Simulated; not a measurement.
Geometry (Å), basis def2-TZVPD:
```xyz
2

Rb     0.00000     0.00000    -0.47936
F      0.00000     0.00000     1.97070
```

Output of a run of the program:

```
WARN dft: RAYON_NUM_THREADS=1 ignored (pool sized by the plan → 1); use --threads N
Functional definition: CAM-B3LYP
integrals: 0.02 GiB planned
521 factors; their error is unknown
integrals: 0.05 GiB planned
249 factors; integrals over basis functions are off by at most 4.1e-5 eV
mean field: 0.25 GiB planned
mean field evaluation 1: about -3274.5561 eV, gradient 1.1e2 eV
mean field evaluation 2: about -3269.2092 eV, gradient 1.9e2 eV
mean field evaluation 4: about -3369.0104 eV, gradient 3.4e1 eV
mean field evaluation 8: about -3374.2761 eV, gradient 3.7e-1 eV
mean field evaluation 16: about -3374.2895 eV, gradient 8.2e-4 eV
mean field evaluation 32: about -3374.2048 eV, gradient 7.8e-1 eV
mean field -3374.28951256 eV, -124.0028524108 hartree, gradient 7.1e-6 eV, S^2 0.750048; 4 other end points of the search recorded, 0 dependent functions left out
the calculation of the forces begins
reference -3374.28960461 eV, -124.0028557939 hartree; 10, 9 occupied and 63, 64 virtual orbitals, 521 factors
Total energy: -3374.28960461 eV, -124.0028557939 hartree
Atom 0 at    -0.000000    -0.000000    -0.479360 Å, force     0.000000     0.000000    -0.053072 eV/Å
Atom 1 at     0.000000     0.000000     1.970701 Å, force    -0.000000    -0.000000     0.053072 eV/Å
Dipole moment:    -0.000000    -0.000000     0.323252 e Å
```

### Question
Write an input that produces this run.

### Answer
This is not unique; one that fits is 
Input:
```yaml
crystal:
  periodic: [false, false, false]
  atoms:
    - {symbol: Rb, position_ang: [-0.00000000, -0.00000000, -0.47935972]}
    - {symbol: F, position_ang: [0.00000000, 0.00000000, 1.97070106]}
basis:
  gaussian:
    orbitals: def2-TZVPD
hamiltonian:
  xc: {name: CAM-B3LYP}
total_charge: -1
magnetization: {spin_polarized: true, initial_magnetization: 1}
output: {forces: true}
```
